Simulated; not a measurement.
Compare A (`C=CB(C)[SiH3]`) with its isomer B (`BC(=C)C[SiH3]`).

Computed with an electronic-structure code on PBE0-D4/def2-TZVP structures; ΔE is electronic, products minus reactants. CCSD(T)/CBS adds triple-zeta CCSD(T) − MP2 to the extrapolated MP2 energy (def2 sets, frozen cores). DFT in def2-TZVPP. B3LYP here is the variant with VWN-RPA as its local correlation; programs differ in this. Each species was taken in one conformer, which may not be the lowest.

(1) Which isomer does CCSD(T)/CBS put lower? Give the gap. (An estimate is asked.)

(2) Give E(B) − E(A) in kcal/mol with PBE0-D4, PBE-D4, ωB97M-V, HF/def2-TZVPP, B3LYP-D4, B2PLYP, CCSD(T)/def2-TZVPP. (Estimate.)

Largest T1 diagnostic: 0.012.

Results:

(1) The program gave: A, by 5.6 kcal/mol.

(2) The program gave: PBE0-D4 7.6, PBE-D4 8.5, ωB97M-V 5.3, HF/def2-TZVPP 4.1, B3LYP-D4 6.2, B2PLYP 5.8, CCSD(T)/def2-TZVPP 5.6. None reverses the order clearly.

The D4 term adds −0.7 kcal/mol with B3LYP and −0.4 kcal/mol with PBE0; it sums over pairs of atoms, weighted by their polarisabilities, and B3LYP, whose exchange is more repulsive, gets the larger term. From PBE to PBE0 (25 % exact exchange), in def2-TZVPP and without D4, E(B) − E(A) moves by −1.0 kcal/mol.

Wall-clock times of runs on species here (14 atoms): PBE-D4/def2-TZVPP single point (2 runs), 2.2 to 3.2 s each; PBE0-D4/def2-TZVP vibrational analysis, 3.2 min. They ran on 4 threads of Arm Neoverse V1 or Intel Xeon 6975P-C. The hosts were shared with other jobs. The program was a development build.
